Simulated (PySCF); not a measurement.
Cm⁸³⁺: ionisation energy

Cm⁸³⁺ [Ne] 3s2 3p1 [3p1/2^1, M_J = 1/2] → Cm⁸⁴⁺ [Ne] 3s2, as a difference of total energies. Computed with PySCF 2.14 in an even-tempered Gaussian basis (17 s from 36 bohr⁻², ratio 2.4; 15 p from 46 bohr⁻², ratio 2.4; 4 d from 150 bohr⁻², ratio 2.6; 4 f from 220 bohr⁻², ratio 2.6), with the two-component X2C-1e Hamiltonian. Correlated levels: 1s2 frozen; the 50 highest virtual spinors dropped. "Screened" scales the spin-orbit matrix elements by Boettger's factors to mimic the two-electron term; Breit and QED terms are absent.

```csv
method,ionisation energy (eV)
GHF (spin-free),11984.1
GMP2 (spin-free),11984.9
GHF (screened spin-orbit),12964.2
GMP2 (screened spin-orbit),12963.9
```

Breit and QED terms and the two-electron picture change are absent.

The spin-free rows lack the spin-orbit shift.

For comparison: 12950 ± 190 eV (theoretical estimate listed by NIST; NIST Atomic Spectra Database, ionization energies).
